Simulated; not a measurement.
Reactions of CH$_{4}$Cl$_{2}$Si (`[SiH3]C(Cl)Cl`).

Isolated molecules relaxed with PBE0-D4/def2-TZVP; ΔE leaves out vibrations. CCSD(T)/CBS is the MP2 limit (def2-TZVPP, def2-QZVPP) plus CCSD(T) − MP2 in def2-TZVPP, frozen cores. This one scheme is used for every species. For Br, Ge outer-core shells are correlated without core-valence functions, which leaves a few kJ/mol of doubt a bond. Scalar relativity is left out up to krypton. Each species was taken in one conformer, which may not be the lowest.

```json
{"reaction": "`[SiH3]C(Cl)Cl` + H₂O → `OC(Cl)Cl` + SiH₄", "CCSD(T)/CBS(def2) (kcal/mol)": "12.6"}
{"reaction": "`[SiH3]C(Cl)Cl` + `C[SiH3]` → `[SiH3]CC(Cl)Cl` + SiH₄", "CCSD(T)/CBS(def2) (kcal/mol)": "?"}
{"reaction": "`[SiH3]C(Cl)Cl` + `CC[SiH2]O` → `CC[SiH2]O[SiH3]` + `ClCCl`", "CCSD(T)/CBS(def2) (kcal/mol)": "-27.5"}
{"reaction": "`[SiH3]C(Cl)Cl` + `CNBCBr` → `C[SiH2]C(Cl)Cl` + `NBCBr`", "CCSD(T)/CBS(def2) (kcal/mol)": "-21.8"}
{"reaction": "`[SiH3]C(Cl)Cl` + `[OH][GeH2][OH]` → `[OH][GeH]([OH])[SiH3]` + `ClCCl`", "CCSD(T)/CBS(def2) (kcal/mol)": "-4.8"}
{"reaction": "`[SiH3]C(Cl)Cl` + `C[O][Zn][OH]` → `C[O][Zn][O][SiH3]` + `ClCCl`", "CCSD(T)/CBS(def2) (kcal/mol)": "-27.8"}
{"reaction": "`[SiH3]C(Cl)Cl` + `CNC` → `CN(C)[SiH3]` + `ClCCl`", "CCSD(T)/CBS(def2) (kcal/mol)": "?"}
```

(1) Fill in the missing values. (An estimate is asked.)

Largest T1 diagnostic: 0.017, for `C[O][Zn][OH]`.

Results:

(1) Computed: `[SiH3]C(Cl)Cl` + `C[SiH3]` → `[SiH3]CC(Cl)Cl` + SiH₄: +5.4 kcal/mol; `[SiH3]C(Cl)Cl` + `CNC` → `CN(C)[SiH3]` + `ClCCl`: -12.6 kcal/mol.

Wall times of runs on species here (3 to 15 atoms): PBE0-D4/def2-TZVPP single point (18 runs), 0.2 to 4.2 s each on 2 to 4 threads, plus one NVIDIA H100 GPU for 2 of the runs; PBE0-D4/def2-TZVP vibrational analysis (14 runs), 0.8 to 97 s each on 2 to 4 threads, plus one NVIDIA H100 GPU for one of the runs. They ran on various AMD EPYC, Arm Neoverse and Intel Xeon processors (where recorded). Some hosts and some GPUs were shared with other jobs. The program was a development build.
